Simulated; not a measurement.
Isolated molecules relaxed with PBE0-D4/def2-TZVP; ΔE leaves out vibrations. CCSD(T)/CBS adds triple-zeta CCSD(T) − MP2 to the extrapolated MP2 energy (def2 sets, frozen cores). This one scheme is used for every species. DFT in def2-TZVPP.

Reaction (ligand exchange at the Si–C bond): `[SiH3]C1B[SiH2][SiH2]1` + `O[SiH]` → `[SiH]O[SiH3]` + `B1C[SiH2][SiH2]1`

```json
{"level": "B2PLYP", "ΔE (kJ/mol)": "-86.2"}
{"level": "MP2/def2-TZVPP", "ΔE (kJ/mol)": "-75.4"}
{"level": "SCS-MP2/def2-TZVPP", "ΔE (kJ/mol)": "-81.8"}
{"level": "CCSD/def2-TZVPP", "ΔE (kJ/mol)": "-81.1"}
{"level": "CCSD(T)/def2-TZVPP", "ΔE (kJ/mol)": "-76.6"}
{"level": "HF/def2-QZVPP", "ΔE (kJ/mol)": "-106.4"}
{"level": "MP2/def2-QZVPP", "ΔE (kJ/mol)": "-75.4"}
{"level": "CCSD/CBS(def2)", "ΔE (kJ/mol)": "-80.1"}
```

(1) What does CCSD(T)/CBS give? (Estimate.)

Largest T1 diagnostic among the species: 0.016.

Answers

(1) The calculation gave: -75.6 kJ/mol. The listed levels differ from it by -10.6, 0.2, -6.2, -5.5, -1.0, -30.8, 0.2, -4.5 kJ/mol.

The D4 term adds +9.0 kJ/mol with B3LYP and +5.1 kJ/mol with PBE0; it sums over pairs of atoms, weighted by their polarisabilities, and B3LYP, whose exchange is more repulsive, gets the larger term. In def2-TZVPP, CCSD(T) changes the Hartree–Fock value by +28.4 kJ/mol (the triples alone add +4.6 kJ/mol) and MP2 changes it by +29.5 kJ/mol.

B3LYP here is the variant with VWN-RPA as its local correlation; programs differ in this.

CCSD(T)/CBS has its own doubt, a few kJ/mol and more with outer-core shells, so smaller differences from it don't rank the levels.

Wall times of runs on species here (4 to 14 atoms): PBE0-D4/def2-TZVPP single point (4 runs), 0.3 to 6 s each; PBE0-D4/def2-TZVP relaxation (4 runs), 2.1 to 57 s each; MP2/def2-QZVPP single point (3 runs), 12 to 43 s each; CCSD(T)/def2-TZVPP single point (4 runs), 1 s to 18 min each. They ran on 2 to 4 threads of Arm Neoverse V1 or Arm Neoverse V2 (where recorded). Some hosts were shared, and the program was a development build.
